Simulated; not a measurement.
Reactions of F$_{2}$H$_{3}$NOSi, SMILES `N[Si](O)(F)F`.

Gas-phase electronic energies from the program, PBE0-D4/def2-TZVP geometries. CCSD(T)/CBS adds triple-zeta CCSD(T) − MP2 to the extrapolated MP2 energy (def2 sets, frozen cores). This one scheme is used for every species, atoms too. Functionals use def2-TZVPP. No spin–orbit coupling; open shells (•) take unrestricted orbitals. Spin–orbit coupling would lower the free atoms: a little for F. Each species was taken in one conformer, which may not be the lowest.

```
                                                     reaction  CCSD(T)/CBS(def2) (kJ/mol)
              `N[Si](O)(F)F` + `C=N` → `C=N[Si](N)(O)F` + H–F                           ?
                      `N[Si](O)(F)F` → H• + `N[Si]([O])(F)F`•                         547
                 `N[Si](O)(F)F` + HCl → `N[Si](F)(F)Cl` + H₂O                          17
                               `N[Si](O)(F)F` → F₂ + `N[Si]O`                        1005
                  `N[Si](O)(F)F` + NH₃ → `N[Si](N)(O)F` + H–F                          83
    `N[Si](O)(F)F` + `N[SiH2]S` → `N[SiH2]S[Si](N)(F)F` + H₂O                           ?
               `N[Si](O)(F)F` + CH₃OH → `CO[Si](N)(F)F` + H₂O                          -4
                `N[Si](O)(F)F` + `BS` → `BS[Si](N)(O)F` + H–F                           ?
                           `N[Si](O)(F)F` → F• + `N[Si](O)F`•                         703
`N[Si](O)(F)F` + `N[SiH](O)F` → `O[SiH](F)N[Si](O)(F)F` + NH₃                         -10
```

**Question.** Fill in the missing values. (Estimate.)

**Answer.** The program gave: `N[Si](O)(F)F` + `C=N` → `C=N[Si](N)(O)F` + H–F: +105.8 kJ/mol; `N[Si](O)(F)F` + `N[SiH2]S` → `N[SiH2]S[Si](N)(F)F` + H₂O: +37.9 kJ/mol; `N[Si](O)(F)F` + `BS` → `BS[Si](N)(O)F` + H–F: +103.1 kJ/mol.

Largest T1 diagnostic: 0.023, for `N[Si]([O])(F)F`•.

Wall times of runs on species here (2 to 13 atoms): PBE0-D4/def2-TZVPP single point (21 runs), 0.15 to 8.5 s each on 2 to 4 threads, plus one NVIDIA H100 GPU for 2 of the runs; PBE0-D4/def2-TZVP vibrational analysis (17 runs), 0.8 s to 3.4 min each on 2 to 4 threads. They ran on various AMD EPYC and Arm Neoverse processors (where recorded). Some hosts and some GPUs were shared with other jobs. The program was a development build.
